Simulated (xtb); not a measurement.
Intended: F$_{4}$Ta, charge +1, singlet, geometry from GFN2-xTB (such geometries of metal compounds can be far from the true shape) (the multiplicity is a formal guess), atoms displaced at random by about 0.06 Å a coordinate, xtb 6.7.1 with GFN2-xTB.

Here is a job for xtb.
```
$ xtb mol.xyz --gfn 2 --chrg 1 --uhf 0 --ohess --iterations 3 --json

# file mol.xyz
5

Ta     0.05412416     0.07962871    -0.00469923
F      1.15823736     0.87338468    -1.03562358
F      0.82527332    -1.08177319     1.15422265
F     -1.16290341    -0.92063267    -1.01290777
F     -0.91453679     1.26298133     1.04065639
```

It wrote (shortened):

```
          :  Broyden damping             0.4000000          :
          :  net charge                          1          :
          :  unpaired electrons                  0          :
          ...................................................

 iter      E             dE          RMSdq      gap      omega  full diag
   1    -20.5872463 -0.205872E+02  0.606E+00    4.88       0.0  T
   2    -20.6284987 -0.412524E-01  0.532E+00    5.75       1.0  T
   3    -20.6320857 -0.358699E-02  0.328E+00    5.51       1.0  T

   *** convergence criteria cannot be satisfied within 3 iterations ***

         #    Occupation            Energy/Eh            Energy/eV
      -------------------------------------------------------------
         1        2.0000           -1.1688014             -31.8047
       ...           ...                  ...                  ...
        10        2.0000           -0.8088831             -22.0108
        11        2.0000           -0.8071134             -21.9627
        12        2.0000           -0.8011385             -21.8001
        13        2.0000           -0.7986722             -21.7330
        14        2.0000           -0.7978603             -21.7109
        15        2.0000           -0.7946421             -21.6233
ERROR STOP

Error termination. Backtrace:
        16        2.0000           -0.7931329             -21.5822 (HOMO)
        17                         -0.5905929             -16.0709 (LUMO)
        18                         -0.5850670             -15.9205
        19                         -0.5362808             -14.5929
        20                         -0.5273676             -14.3504
        21                         -0.5171759             -14.0731
       ...                                ...                  ...
        25                          0.3016304               8.2078
      -------------------------------------------------------------
                  HL-Gap            0.2025399 Eh            5.5114 eV
             Fermi-level           -0.6918629 Eh          -18.8265 eV

########################################################################
[ERROR] Program stopped due to fatal error
-3- Single point calculation terminated
-2- xtb_calculator_singlepoint: Electronic structure method terminated
-1- scf: Self consistent charge iterator did not converge
########################################################################

abnormal termination of xtb
```

**Question.** Diagnose this run.

**Answer.** --iterations 3 is too few SCF cycles. The run doesn't converge: `-1- scf: Self consistent charge iterator did not converge`. Mend: leave the default.
```diff
-$ xtb mol.xyz --gfn 2 --chrg 1 --uhf 0 --ohess --iterations 3 --json
+$ xtb mol.xyz --gfn 2 --chrg 1 --uhf 0 --ohess --json
```
The mended run converges to -20.60884 Eh.
